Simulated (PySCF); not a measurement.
The aim was a calculation of C2H6STe (SMILES CS[Te]C), singlet, geometry from GFN2-xTB (all electrons, no relativity) with PySCF with CASSCF(4,5)/STO-3G.

The PySCF input:
```python
from pyscf import gto, scf, mcscf
import numpy

mol = gto.Mole()
mol.atom = '''
    Te   -0.311110   -0.106769    0.714037
    C    -1.618174    1.364144   -0.209419
    H    -2.437047    1.548166    0.472871
    H    -2.006189    0.991439   -1.149735
    H    -1.066946    2.280718   -0.376399
    S     1.440036    0.139734   -0.881988
    C     0.954219   -1.005586   -2.213105
    H     0.896478   -2.018004   -1.827005
    H     1.731348   -0.939366   -2.967156
    H     0.003207   -0.698068   -2.635574
'''
mol.basis = 'sto-3g'
mol.charge = 0
mol.spin = 0
mol.verbose = 4
mol.build()

mf = scf.RHF(mol)
mf.kernel()
mc = mcscf.CASSCF(mf, 4, 5)
mc.fix_spin_(ss=0.0)
mc.kernel()
occ = numpy.linalg.eigvalsh(mc.fcisolver.make_rdm1(mc.ci, mc.ncas, mc.nelecas))[::-1]
ss = mc.fcisolver.spin_square(mc.ci, mc.ncas, mc.nelecas)[0]
print('natural occupations', occ.round(4), ' <S^2>', round(ss, 4))
```

Output, abridged:

```
initial guess = minao
damping factor = 0
level_shift factor = 0
DIIS = <class 'pyscf.scf.diis.CDIIS'>
diis_start_cycle = 1
diis_space = 8
diis_damp = 0
SCF conv_tol = 1e-09
SCF conv_tol_grad = None
SCF max_cycles = 50
direct_scf = True
direct_scf_tol = 1e-13
Set gradient conv threshold to 3.16228e-05
Initial guess from minao.
init E= -6998.27567119947
  HOMO = -0.393178995682795  LUMO = -0.18345097968041  gap/eV = 5.70699
cycle= 1 E= -7018.5354104798  delta_E= -20.3  |g|= 0.388  |ddm|=  3.9
  HOMO = -0.145661932161719  LUMO = 0.296812375263349  gap/eV = 12.04034
cycle= 2 E= -7018.62868383313  delta_E= -0.0933  |g|= 0.12  |ddm|= 0.988
  HOMO = -0.209888325828023  LUMO = 0.265650826153767  gap/eV = 12.94008
cycle= 3 E= -7018.63410130965  delta_E= -0.00542  |g|= 0.0277  |ddm|= 0.193
  HOMO = -0.225266190576933  LUMO = 0.253860331809822  gap/eV = 13.03770
cycle= 4 E= -7018.63463782285  delta_E= -0.000537  |g|= 0.00497  |ddm|= 0.072
  HOMO = -0.225332683546931  LUMO = 0.252122578313956  gap/eV = 12.99222
cycle= 5 E= -7018.6346538222  delta_E= -1.6e-05  |g|= 0.00103  |ddm|= 0.0131
  HOMO = -0.225552158889535  LUMO = 0.252152664220124  gap/eV = 12.99901
cycle= 6 E= -7018.63465477  delta_E= -9.48e-07  |g|= 0.000326  |ddm|= 0.00334
  HOMO = -0.225609688477658  LUMO = 0.252154779121706  gap/eV = 13.00063
cycle= 7 E= -7018.63465492479  delta_E= -1.55e-07  |g|= 0.000122  |ddm|= 0.00164
  HOMO = -0.225606307997019  LUMO = 0.252143124282141  gap/eV = 13.00022
cycle= 8 E= -7018.63465494902  delta_E= -2.42e-08  |g|= 3.71e-05  |ddm|= 0.000736
  HOMO = -0.225607666160092  LUMO = 0.252145930832804  gap/eV = 13.00034
cycle= 9 E= -7018.63465495149  delta_E= -2.48e-09  |g|= 8.34e-06  |ddm|= 0.000277
  HOMO = -0.225606204406689  LUMO = 0.25214696277473  gap/eV = 13.00033
cycle= 10 E= -7018.6346549516  delta_E= -1.09e-10  |g|= 1.65e-06  |ddm|= 5.09e-05
  HOMO = -0.22560642252402  LUMO = 0.25214681346562  gap/eV = 13.00033
Extra cycle  E= -7018.63465495164  delta_E= -3.64e-11  |g|= 7.12e-07  |ddm|= 4.99e-06
converged SCF energy = -7018.63465495164
Traceback (most recent call last):
  File "input.py", line 27, in <module>
  File "site-packages/pyscf/mcscf/mc1step.py", line 870, in kernel
  File "site-packages/pyscf/mcscf/casci.py", line 875, in check_sanity
  File "site-packages/pyscf/mcscf/casci.py", line 825, in ncore
AssertionError
```

What went wrong, and how is it mended?

The numbers of orbitals and electrons are swapped; PySCF takes orbitals first. The run stops with an error: `AssertionError`. Mend: CASSCF(mf, 5, 4).
```diff
 mf.kernel()
-mc = mcscf.CASSCF(mf, 4, 5)
+mc = mcscf.CASSCF(mf, 5, 4)
 mc.fix_spin_(ss=0.0)
```
The mended run converges to -7018.66822 Eh.
